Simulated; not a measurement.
Consider the redistribution: `C=C[SiH2]Br` + `[OH][Al]([OH])[Br]` → `Br[SiH2]Br` + `C=[CH][Al]([OH])[OH]`.

Isolated molecules relaxed with PBE0-D4/def2-TZVP; ΔE leaves out vibrations. CCSD(T)/CBS adds triple-zeta CCSD(T) − MP2 to the extrapolated MP2 energy (def2 sets, frozen cores). DFT in def2-TZVPP. B3LYP here is the variant with VWN-RPA as its local correlation; programs differ in this. For Br outer-core shells are correlated without core-valence functions, which leaves a few kJ/mol of doubt a bond. Scalar relativity is left out up to krypton. One conformer a species, not always the lowest.

```
             level  ΔE (kcal/mol)
            PBE-D4           15.1
           PBE0-D4           16.1
          B3LYP-D4           15.8
           ωB97M-V           15.9
    MP2/def2-TZVPP           16.9
SCS-MP2/def2-TZVPP           16.9
     MP2/CBS(def2)           16.4
    CCSD/CBS(def2)           16.3
```

Question: What does CCSD(T)/CBS give? (Best estimate.)

Answer: the program gave: +16.1 kcal/mol. The listed levels differ from it by -1.0, 0.0, -0.3, -0.2, 0.8, 0.8, 0.3, 0.2 kcal/mol.

Largest T1 diagnostic among the species: 0.013.

In def2-TZVPP, CCSD(T) changes the Hartree–Fock value by −1.7 kcal/mol (the triples alone add −0.2 kcal/mol) and MP2 changes it by −1.4 kcal/mol. From PBE to PBE0 (25 % exact exchange), in def2-TZVPP and without D4, ΔE moves by +1.0 kcal/mol.

CCSD(T)/CBS has its own doubt, a few kJ/mol and more with outer-core shells, so smaller differences from it don't rank the levels.

Wall times of runs on species here (5 to 10 atoms): PBE-D4/def2-TZVPP single point (4 runs), 1.4 to 2.2 s each; B3LYP-D4/def2-TZVPP single point (4 runs), 2.5 to 4.1 s each; PBE0-D4/def2-TZVP relaxation (4 runs), 11 to 22 s each; PBE0-D4/def2-TZVP vibrational analysis (3 runs), 32 to 88 s each. They ran on 2 to 4 threads of Arm Neoverse V1 or Intel Xeon at 2.6 GHz (where recorded). Some hosts were shared with other jobs. The program was a development build.
